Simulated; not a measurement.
Reactions of C$_{2}$H$_{8}$SeSi, SMILES `CC[Se][SiH3]`.

Gas-phase electronic energies from the program, PBE0-D4/def2-TZVP geometries. CCSD(T)/CBS adds triple-zeta CCSD(T) − MP2 to the extrapolated MP2 energy (def2 sets, frozen cores). This one scheme is used for every species. DFT in def2-TZVPP. For Se outer-core shells are correlated without core-valence functions, which leaves a few kJ/mol of doubt a bond. Scalar relativity is left out up to krypton. Each species was taken in one conformer, which may not be the lowest.

| reaction | PBE0-D4 (eV) | r2SCAN-D4 (eV) | CCSD(T)/CBS(def2) (eV) |
| --- | --- | --- | --- |
| `CC[Se][SiH3]` → `[SiH3][SeH]` + `C=C` | 1.25 | 1.15 | 1.08 |
| `CC[Se][SiH3]` → `CC[SeH]` + `[SiH2]` | 3.19 | 3.27 | 3.07 |
| `CC[Se][SiH3]` + `[CH3][AlH][BH]O` → `[CH3][Al]([SiH3])[BH]O` + `CC[SeH]` | 0.40 | 0.45 | 0.51 |
| `CC[Se][SiH3]` + H₂ → `C[Se][SiH3]` + CH₄ | -0.70 | -0.70 | -0.67 |

Largest T1 diagnostic: 0.014, for `[SiH2]`.

Wall times of runs on species here: PBE0-D4/def2-TZVP vibrational analysis (10 runs), 0.15 s to 4.4 min each. They ran on 2 to 4 threads of various AMD EPYC, Arm Neoverse and Intel Xeon processors (where recorded). Some shared hosts; development build.
